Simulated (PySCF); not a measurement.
Unknowns

Level of theory: couplings computed with B3LYP/pcJ-1 (spin–dipole term left out of most H,H and C,H couplings), NMR shieldings at PBE0/pcSseg-1/GIAO, coordinates at the GFN2-xTB level, in PySCF 2.14.0 with density-fitted response routines (one conformer, no solvent model, equivalent nuclei averaged, non-relativistic Hamiltonian).

Scale: ¹H, ¹³C vs TMS (reference shieldings calculated alike). Multiplet labels drop J under 1 Hz and among equivalent protons, and merge close values. Unscaled 3J(H,H) run several per cent high. Splittings of carbon signals by F and P are missing where no couplings were computed. Where no couplings were computed, multiplicities follow the n + 1 count of equivalent neighbours, and m marks all less simple cases (inequivalent or close neighbours, rings, F or P nearby). Vicinal couplings that depend on rotamer populations or ring flexing (ring, CH–CH, X–H and H–F types) are those of the one conformer. One-bond C–F couplings are unscaled and too large by tens of Hz. Shifts are as computed. Against solution values, carbons near 30 ppm lie about +3 ppm off and those near 130 ppm about +5 ppm. Of 1211 compounds with measured shifts, 218 miss one by over three times the rms of a fit or turn the order of signals round; such compounds aren't used in these exercises. OH and NH positions are gas-phase values without hydrogen bonding to other molecules.

Task: C5H10N2. ¹H NMR (400 MHz, computed): δ 4.36 (br s, 1H), 3.93 (m, 1H), 2.93 (m, 1H), 2.87 (m, 1H), 1.97 (d, J = 1.8 Hz, 3H), 1.18 (m, 3H). ¹³C{¹H} NMR (computed): δ 149.5 (C), 57.2 (CH2), 45.8 (CH), 21.3 (CH3), 15.7 (CH3). What is it?

Result: `CC1=NNC[C@H]1C`. Rings plus π bonds: 2 (1 ring in the answer). 5 carbon signals for 5 carbons: no two carbons are equivalent. Carbon types of the structure: 1 × C, 1 × CH, 1 × CH2, 2 × CH3, leaving 1 H on heteroatoms. δC 149.5: C=N carbon. δC 57.2: sp3 CH2 bonded to N; pulled downfield by the heteroatom. δC 21.3, 15.7: methyl carbon; aliphatic region, no heteroatom directly attached. δH 3.93, 2.93: hydrogen on an sp3 CH2 bonded to N; its carbon carries N, which withdraws density.

This is the structure that produced the data.

Task: C3H2FN3. ¹H NMR (400 MHz, computed): δ 9.32 (s, 2H). ¹³C{¹H} NMR (computed): δ 169.0 (d, J = 377.0 Hz), 143.6 (d, J = 2.8 Hz). Give a structure.

Result: SMILES Fc1cnnnc1. Rings plus π bonds: 4 (1 ring in the answer). 2 carbon signals for 3 carbons: some carbons are equivalent by symmetry or fast rotation. Carbon types of the structure: 1 × C, 2 × CH, which accounts for all hydrogens. δC 169.0: aromatic carbon bearing fluorine; an ipso carbon deshielded by its heteroatom. δC 143.6: aromatic CH next to a ring nitrogen; the adjacent pyridine-type nitrogen withdraws density from it. δH 9.32: hydrogen on an aromatic CH next to a ring nitrogen; ring current plus the neighbouring ring nitrogen.

The data come from this structure; uniqueness wasn't tested.

Task: C7H8P2. ¹H NMR (600 MHz, computed): δ 9.75 (m, 1H), 7.84 (m, 2H), 7.59 (m, 2H), 7.45 (m, 1H), 4.66 (m, 2H). ¹³C{¹H} NMR (computed): δ 143.9 (C), 135.0 (CH), 134.3 (CH), 132.0 (CH), 52.4 (CH2). Give a structure.

Result: `InChI=1S/C7H8P2/c8-9-6-7-4-2-1-3-5-7/h1-5,8H,6H2`. 5 carbon signals for 7 carbons: some carbons are equivalent by symmetry or fast rotation. Carbon types of the structure: 1 × C, 5 × CH, 1 × CH2, leaving 1 H on heteroatoms. δC 143.9: substituted aromatic carbon. δC 135.0, 134.3, 132.0: aromatic CH; the aromatic region. δH 9.75: hydrogen on a phosphorus bonded to P. δH 7.84, 7.59, 7.45: hydrogen on an aromatic CH; aromatic region.

This is the structure that produced the data.

Wall times with 9 to 17 atoms in the input: PBE0/pcSseg-1 NMR shielding (3 runs), 8.5 to 46 s each; B3LYP/pcJ-1 indirect spin-spin coupling (2 runs), 35 to 79 s each. They ran on one thread of Arm Neoverse V2 or Intel Xeon Platinum 8375C (where recorded). This isn't a like-for-like benchmark. Some hosts were shared with other jobs, which can slow a run.
